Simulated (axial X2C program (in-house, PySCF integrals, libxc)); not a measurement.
## BhH at several levels of theory

Computed with an in-house relativistic program for diatomic molecules. Spin-free means the one-electron spin-free X2C Hamiltonian; two-component (2c) means X2C with spin–orbit coupling and atomic mean-field two-electron Coulomb and Gaunt terms, so the difference of the two also holds small scalar two-electron terms. Basis: Bh dyall-cv3z [14s16p12d9f4g], H dyall-v3z [6s2p1d] (cores contracted in-house); Gaussian nuclei, density fitting, unrestricted open shells. Masses: Bh 270 u (mass number), H 1.008 u.

State, spin-free: M_S = 2, Λ = 0 (beyond evenly filled blocks: π+α, π-α, δ+α, δ-α); electrons by block: σα: 18, σβ: 18, π+α: 11, π+β: 10, π-α: 11, π-β: 10, δ+α: 6, δ+β: 5, δ-α: 6, δ-β: 5, φ+α: 2, φ+β: 2, φ-α: 2, φ-β: 2. Fragments: Bh + H.

State, 2c: Ω = 2 (⟨Sz⟩ = 1.84, ⟨Lz⟩ = 0.16 at PBE0); electrons by block: 1/2: 28, -1/2: 29, 3/2: 16, -3/2: 16, 5/2: 8, -5/2: 7, 7/2: 2, -7/2: 2. Fragments: Bh + H.

```
Hamiltonian    level  Re (Å)  ωe (cm⁻¹)  ωexe (cm⁻¹)  αe (cm⁻¹)  De (eV)  D0 (eV)  k (mdyn/Å)  μ (D)
  spin-free     PBE0   1.681     2129.5         39.6      0.158     2.13     2.00        2.68  -0.89
  spin-free       HF   1.727     1875.5         53.6      0.198    0.937    0.822        2.08  -0.60
  spin-free     CCSD   1.689     2125.5         41.2      0.155     2.01     1.88        2.67    n/a
  spin-free  CCSD(T)   1.687     2130.4         41.4      0.156     2.05     1.91        2.68    n/a
  spin-free    B3LYP   1.688     2101.0         38.9      0.158     2.29     2.16        2.61  -0.86
         2c     PBE0   1.685     2086.2         40.7      0.164     2.04     1.91        2.57  -0.60
         2c    B3LYP   1.694     2047.9         40.7      0.165     2.10     1.97        2.48  -0.61
```

Correlated methods: 8 electrons correlated (number of frozen shells: Bh 6 s, 5 p, 3 d, 2 f; H none), 274 virtual spin orbitals or spinors in MP2, 89 natural virtuals in coupled cluster.

Dipoles are positive if H is the positive end.

The state is one determinant whose occupation by symmetry is held fixed; it was picked as the lowest of a PBE0 search that is not exhaustive. De is counted from the lowest determinant-based energies of the atoms at the same level, without counterpoise correction. Density functionals use the spin component along the axis (collinear). Coupled cluster ran in a truncated set of natural virtual spinors; the MP2 energy of the rest was added. (T) has no such correction and the atoms are truncated less, which lowers De at CCSD(T) by a hundredth of an eV or more. The functionals have no current-density term, which raises determinants with orbital currents, atoms included. With several unpaired electrons one determinant need not be a pure state. A state of lower Ω lies just above, and one determinant can place such states too high, so the state shown need not be the lowest. The search has Ω = 0 only 0.12 eV up. Open-shell Ω = 0 determinants with evenly filled partner blocks cannot be reached by this program, so the Ω shown need not be the lowest component. The determinant is spin-polarised beyond a pure state at some levels (its spin-free form has ⟨S²⟩ too high), which makes Re and μ there less reliable. The T1 diagnostic is large, a sign of multireference character. With the outer-core shells frozen, correlated bond lengths of heavy atoms tend to come out a few hundredths of an ångström too long.

No reliable constants came from CCSD (2c), CCSD(T) (2c), HF (2c), MP2 (2c), MP2 (spin-free): no minimum in range, unconverged points, a curve that is not smooth, a change of character along it, or the two Hamiltonians disagreeing along it.

Rough cost a point (2c) on 1 thread(s) of a shared host, integrals apart: PBE0 1.6 s, B3LYP 1.5 s.

The whole task took 2.8 min on 1 thread of AMD EPYC 9R45 96-Core Processor (Zen 5), on a shared host.
